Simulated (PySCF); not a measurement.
PySCF input file for C4H5NS2, SMILES Sc1c(C)ncs1, B3LYP/def2-TZVP. Geometry optimised at r2SCAN-D4/def2-SVP. The values are those of a single conformer.

```python
import numpy as np
from pyscf import gto, scf, dft, lo
from pyscf.data import radii
from pyscf.prop.polarizability import rks as pol

mol = gto.M(
    atom='''
    C    -1.03043767    2.11915547    0.51538568
    C    -0.03336781    1.07054024    0.15212344
    N     1.27127852    1.43001794   -0.07048310
    C     2.00884555    0.39973565   -0.37355475
    S     1.18274164   -1.12208466   -0.40345224
    C    -0.29343715   -0.28571741    0.00677215
    S    -1.80116548   -1.13790993    0.30651898
    H    -1.02783691    2.91848462   -0.24206779
    H    -0.75971006    2.58644351    1.47585946
    H    -2.03985547    1.69601265    0.59690399
    H     3.07650921    0.46032891   -0.60460824
    H    -2.16289277   -1.33376524   -0.98613249
    ''',
    basis='def2-TZVP',
    charge=0,
    spin=0,
    max_memory=1600,
    verbose=4,
)
mf = dft.RKS(mol, xc='b3lyp').density_fit(auxbasis='def2-universal-jkfit')
mf.grids.level = 3
mf.conv_tol = 1e-10
mf.max_cycle = 100
mf.kernel()
mf.analyze()

# [left out here: the lines that compute and print the populations, bond orders and multipoles]
```

Log of the run:

```
[...]
MO #248 energy= 8.87942827561981   occ= 0
MO #249 energy= 8.91922249220571   occ= 0
MO #250 energy= 9.25035968839428   occ= 0
MO #251 energy= 9.3984007906265    occ= 0
MO #252 energy= 9.42466380217126   occ= 0
MO #253 energy= 19.6028166722081   occ= 0
MO #254 energy= 20.0704421150311   occ= 0
MO #255 energy= 22.2572153026022   occ= 0
MO #256 energy= 22.3418056633109   occ= 0
MO #257 energy= 22.47367589708     occ= 0
MO #258 energy= 23.0273572093442   occ= 0
MO #259 energy= 32.2918814954078   occ= 0
 ** Mulliken pop on meta-lowdin orthogonal AOs  **
 ** Mulliken pop  **
pop of  0 C 1s            1.99988
pop of  0 C 2s            1.02169
pop of  0 C 3s            0.00263
pop of  0 C 4s            0.00122
pop of  0 C 5s            0.00007
pop of  0 C 2px           1.08668
pop of  0 C 2py           1.07685
pop of  0 C 2pz           1.12474
pop of  0 C 3px           0.00446
pop of  0 C 3py           0.00337
pop of  0 C 3pz           0.00214
pop of  0 C 4px           0.00067
pop of  0 C 4py           0.00058
pop of  0 C 4pz           0.00013
pop of  0 C 3dxy          0.00179
pop of  0 C 3dyz          0.00127
pop of  0 C 3dz^2         0.00116
pop of  0 C 3dxz          0.00060
pop of  0 C 3dx2-y2       0.00061
pop of  0 C 4dxy          0.00009
pop of  0 C 4dyz          0.00023
pop of  0 C 4dz^2         0.00013
pop of  0 C 4dxz          0.00007
pop of  0 C 4dx2-y2       0.00057
pop of  0 C 4f-3          0.00060
pop of  0 C 4f-2          0.00021
pop of  0 C 4f-1          0.00093
pop of  0 C 4f+0          0.00016
pop of  0 C 4f+1          0.00020
pop of  0 C 4f+2          0.00017
pop of  0 C 4f+3          0.00024
pop of  1 C 1s            1.99989
pop of  1 C 2s            0.95201
pop of  1 C 3s            0.00496
pop of  1 C 4s            0.00082
pop of  1 C 5s            0.00016
pop of  1 C 2px           0.92663
pop of  1 C 2py           1.00089
pop of  1 C 2pz           0.97267
pop of  1 C 3px           0.00616
pop of  1 C 3py           0.00551
pop of  1 C 3pz           0.00310
pop of  1 C 4px           0.00097
pop of  1 C 4py           0.00098
pop of  1 C 4pz           0.00022
pop of  1 C 3dxy          0.00169
pop of  1 C 3dyz          0.00117
pop of  1 C 3dz^2         0.00184
pop of  1 C 3dxz          0.00176
pop of  1 C 3dx2-y2       0.00183
pop of  1 C 4dxy          0.00074
pop of  1 C 4dyz          0.00012
pop of  1 C 4dz^2         0.00022
pop of  1 C 4dxz          0.00009
pop of  1 C 4dx2-y2       0.00048
pop of  1 C 4f-3          0.00048
pop of  1 C 4f-2          0.00020
pop of  1 C 4f-1          0.00043
pop of  1 C 4f+0          0.00047
pop of  1 C 4f+1          0.00050
pop of  1 C 4f+2          0.00013
pop of  1 C 4f+3          0.00049
pop of  2 N 1s            1.99991
pop of  2 N 2s            1.39694
pop of  2 N 3s            0.00987
pop of  2 N 4s            0.00040
pop of  2 N 5s            0.00004
pop of  2 N 2px           1.14614
pop of  2 N 2py           1.51797
pop of  2 N 2pz           1.16080
pop of  2 N 3px           0.00597
pop of  2 N 3py           0.00790
pop of  2 N 3pz           0.00236
pop of  2 N 4px           0.00036
pop of  2 N 4py           0.00063
pop of  2 N 4pz           0.00011
pop of  2 N 3dxy          0.00314
pop of  2 N 3dyz          0.00277
pop of  2 N 3dz^2         0.00319
pop of  2 N 3dxz          0.00082
pop of  2 N 3dx2-y2       0.00228
pop of  2 N 4dxy          0.00016
pop of  2 N 4dyz          0.00009
pop of  2 N 4dz^2         0.00030
pop of  2 N 4dxz          0.00012
pop of  2 N 4dx2-y2       0.00019
pop of  2 N 4f-3          0.00023
pop of  2 N 4f-2          0.00017
pop of  2 N 4f-1          0.00017
pop of  2 N 4f+0          0.00015
pop of  2 N 4f+1          0.00017
pop of  2 N 4f+2          0.00011
pop of  2 N 4f+3          0.00050
pop of  3 C 1s            1.99989
pop of  3 C 2s            1.02991
pop of  3 C 3s            0.00578
pop of  3 C 4s            0.00126
pop of  3 C 5s            0.00013
pop of  3 C 2px           1.08261
pop of  3 C 2py           0.93190
pop of  3 C 2pz           1.02009
pop of  3 C 3px           0.00424
pop of  3 C 3py           0.01152
pop of  3 C 3pz           0.00371
pop of  3 C 4px           0.00087
pop of  3 C 4py           0.00153
pop of  3 C 4pz           0.00039
pop of  3 C 3dxy          0.00367
pop of  3 C 3dyz          0.00225
pop of  3 C 3dz^2         0.00299
pop of  3 C 3dxz          0.00202
pop of  3 C 3dx2-y2       0.00284
pop of  3 C 4dxy          0.00022
pop of  3 C 4dyz          0.00024
pop of  3 C 4dz^2         0.00028
pop of  3 C 4dxz          0.00018
pop of  3 C 4dx2-y2       0.00062
pop of  3 C 4f-3          0.00016
pop of  3 C 4f-2          0.00016
pop of  3 C 4f-1          0.00062
pop of  3 C 4f+0          0.00072
pop of  3 C 4f+1          0.00077
pop of  3 C 4f+2          0.00029
pop of  3 C 4f+3          0.00123
pop of  4 S 1s            1.99999
pop of  4 S 2s            1.99967
pop of  4 S 3s            1.68826
pop of  4 S 4s            0.00449
pop of  4 S 5s            0.00021
pop of  4 S 2px           1.99984
pop of  4 S 2py           1.99987
pop of  4 S 2pz           1.99989
pop of  4 S 3px           1.01381
pop of  4 S 3py           1.34840
pop of  4 S 3pz           1.61178
pop of  4 S 4px           0.00946
pop of  4 S 4py           0.00445
pop of  4 S 4pz           0.00219
pop of  4 S 5px           0.00173
pop of  4 S 5py           0.00060
pop of  4 S 5pz           0.00020
pop of  4 S 6px           0.00011
pop of  4 S 6py           0.00009
pop of  4 S 6pz           0.00006
pop of  4 S 3dxy          0.00894
pop of  4 S 3dyz          0.00518
pop of  4 S 3dz^2         0.00708
pop of  4 S 3dxz          0.00946
pop of  4 S 3dx2-y2       0.00562
pop of  4 S 4dxy          0.00141
pop of  4 S 4dyz          0.00009
pop of  4 S 4dz^2         0.00004
pop of  4 S 4dxz          0.00016
pop of  4 S 4dx2-y2       0.00107
pop of  4 S 4f-3          0.00022
pop of  4 S 4f-2          0.00016
pop of  4 S 4f-1          0.00045
pop of  4 S 4f+0          0.00036
pop of  4 S 4f+1          0.00019
pop of  4 S 4f+2          0.00009
pop of  4 S 4f+3          0.00028
pop of  5 C 1s            1.99989
pop of  5 C 2s            1.05731
pop of  5 C 3s            0.00419
pop of  5 C 4s            0.00114
pop of  5 C 5s            0.00008
pop of  5 C 2px           0.98062
pop of  5 C 2py           1.03080
pop of  5 C 2pz           1.17000
pop of  5 C 3px           0.00408
pop of  5 C 3py           0.00371
pop of  5 C 3pz           0.00548
pop of  5 C 4px           0.00098
pop of  5 C 4py           0.00138
pop of  5 C 4pz           0.00055
pop of  5 C 3dxy          0.00293
pop of  5 C 3dyz          0.00100
pop of  5 C 3dz^2         0.00306
pop of  5 C 3dxz          0.00176
pop of  5 C 3dx2-y2       0.00213
pop of  5 C 4dxy          0.00037
pop of  5 C 4dyz          0.00028
pop of  5 C 4dz^2         0.00028
pop of  5 C 4dxz          0.00013
pop of  5 C 4dx2-y2       0.00029
pop of  5 C 4f-3          0.00143
pop of  5 C 4f-2          0.00032
pop of  5 C 4f-1          0.00063
pop of  5 C 4f+0          0.00087
pop of  5 C 4f+1          0.00099
pop of  5 C 4f+2          0.00021
pop of  5 C 4f+3          0.00017
pop of  6 S 1s            1.99999
pop of  6 S 2s            1.99967
pop of  6 S 3s            1.69665
pop of  6 S 4s            0.00424
pop of  6 S 5s            0.00020
pop of  6 S 2px           1.99985
pop of  6 S 2py           1.99990
pop of  6 S 2pz           1.99986
pop of  6 S 3px           1.23539
pop of  6 S 3py           1.72787
pop of  6 S 3pz           1.29249
pop of  6 S 4px           0.00747
pop of  6 S 4py           0.00449
pop of  6 S 4pz           0.00604
pop of  6 S 5px           0.00111
pop of  6 S 5py           0.00050
pop of  6 S 5pz           0.00023
pop of  6 S 6px           0.00019
pop of  6 S 6py           0.00026
pop of  6 S 6pz           0.00015
pop of  6 S 3dxy          0.00555
pop of  6 S 3dyz          0.00428
pop of  6 S 3dz^2         0.01105
pop of  6 S 3dxz          0.00794
pop of  6 S 3dx2-y2       0.00311
pop of  6 S 4dxy          0.00038
pop of  6 S 4dyz          0.00017
pop of  6 S 4dz^2         0.00068
pop of  6 S 4dxz          0.00044
pop of  6 S 4dx2-y2       0.00042
pop of  6 S 4f-3          0.00034
pop of  6 S 4f-2          0.00022
pop of  6 S 4f-1          0.00017
pop of  6 S 4f+0          0.00019
pop of  6 S 4f+1          0.00035
pop of  6 S 4f+2          0.00011
pop of  6 S 4f+3          0.00025
pop of  7 H 1s            0.86366
pop of  7 H 2s            0.00459
pop of  7 H 3s            0.00259
pop of  7 H 2px           0.00006
pop of  7 H 2py           0.00042
pop of  7 H 2pz           0.00030
pop of  8 H 1s            0.86396
pop of  8 H 2s            0.00447
pop of  8 H 3s            0.00258
pop of  8 H 2px           0.00010
pop of  8 H 2py           0.00018
pop of  8 H 2pz           0.00050
pop of  9 H 1s            0.86760
pop of  9 H 2s            0.00421
pop of  9 H 3s            0.00255
pop of  9 H 2px           0.00071
pop of  9 H 2py           0.00014
pop of  9 H 2pz           0.00003
pop of  10 H 1s           0.84840
pop of  10 H 2s           0.00646
pop of  10 H 3s           0.00341
pop of  10 H 2px          0.00092
pop of  10 H 2py          0.00016
pop of  10 H 2pz          0.00021
pop of  11 H 1s           0.89241
pop of  11 H 2s           0.00804
pop of  11 H 3s           0.00156
pop of  11 H 2px          0.00080
pop of  11 H 2py          0.00089
pop of  11 H 2pz          0.00412
 [note: PySCF takes these on meta-Lowdin orbitals]
 ** Mulliken atomic charges  **
charge of    0C =     -0.33413
charge of    1C =      0.11236
charge of    2N =     -0.26394
charge of    3C =     -0.11310
charge of    4S =      0.27410
charge of    5C =     -0.27707
charge of    6S =     -0.01219
charge of    7H =      0.12838
charge of    8H =      0.12820
charge of    9H =      0.12476
charge of   10H =      0.14045
charge of   11H =      0.09217
Dipole moment(X, Y, Z, Debye): -0.16325, -0.50912, -0.83110
Mulliken charges [-0.3421  0.1212 -0.2233 -0.0473  0.0613 -0.0668 -0.1629  0.1231  0.1232
  0.1291  0.1488  0.1358] spin [0. 0. 0. 0. 0. 0. 0. 0. 0. 0. 0. 0.]
lowdin charges [-0.2621 -0.304   0.1153 -0.4626  0.6866 -0.6594  0.3201  0.1345  0.1346
  0.1262  0.1242  0.0467] spin [0. 0. 0. 0. 0. 0. 0. 0. 0. 0. 0. 0.]
meta_lowdin charges [-0.3341  0.1124 -0.2639 -0.1131  0.2741 -0.2771 -0.0122  0.1284  0.1282
  0.1248  0.1405  0.0922] spin [0. 0. 0. 0. 0. 0. 0. 0. 0. 0. 0. 0.]
IAO charges [-0.4189  0.1188 -0.296  -0.1502  0.3278 -0.335   0.027   0.1581  0.1576
  0.1527  0.1711  0.087 ] spin [0. 0. 0. 0. 0. 0. 0. 0. 0. 0. 0. 0.]
bond order C1-C2: Mayer 0.938, Wiberg (Lowdin) 1.257
bond order C1-N3: Mayer -0.000, Wiberg (Lowdin) 0.140
bond order C2-N3: Mayer 1.261, Wiberg (Lowdin) 1.519
bond order C2-C4: Mayer 0.025, Wiberg (Lowdin) 0.342
bond order N3-C4: Mayer 1.667, Wiberg (Lowdin) 2.016
bond order C2-S5: Mayer 0.082, Wiberg (Lowdin) 0.267
bond order N3-S5: Mayer 0.097, Wiberg (Lowdin) 0.249
bond order C4-S5: Mayer 1.291, Wiberg (Lowdin) 1.614
bond order C1-C6: Mayer 0.010, Wiberg (Lowdin) 0.178
bond order C2-C6: Mayer 1.545, Wiberg (Lowdin) 1.657
bond order N3-C6: Mayer 0.005, Wiberg (Lowdin) 0.207
bond order C4-C6: Mayer 0.048, Wiberg (Lowdin) 0.278
bond order S5-C6: Mayer 1.212, Wiberg (Lowdin) 1.485
bond order C2-S7: Mayer 0.013, Wiberg (Lowdin) 0.172
bond order S5-S7: Mayer 0.041, Wiberg (Lowdin) 0.121
bond order C6-S7: Mayer 1.121, Wiberg (Lowdin) 1.598
bond order C1-H8: Mayer 0.960, Wiberg (Lowdin) 0.885
bond order C1-H9: Mayer 0.961, Wiberg (Lowdin) 0.885
bond order C1-H10: Mayer 0.983, Wiberg (Lowdin) 0.890
bond order C4-H11: Mayer 0.934, Wiberg (Lowdin) 0.895
bond order S7-H12: Mayer 0.952, Wiberg (Lowdin) 1.007
dipole / D [-0.1633 -0.5091 -0.8311] traceless quadrupole (Buckingham) / D A [[ 5.4068 -4.0172  0.8805]
 [-4.0172 -5.035   2.938 ]
 [ 0.8805  2.938  -0.3718]]
ESP charges [-0.5856  0.5605 -0.5513  0.0757 -0.0469 -0.0694 -0.1719  0.165   0.1895
  0.1105  0.1706  0.1532]
Isotropic polarizability 88.6531763901
Polarizability anisotropy 42.6373154623
 [note: both in bohr^3. PySCF forms this anisotropy from the diagonal elements alone, so it depends on the axes; the off-diagonal elements here (xy 5.28, xz -8.16, yz 6.69) make the true anisotropy larger]
```

Self-consistency was reached.

Cost: around 3 core-minutes (rough).
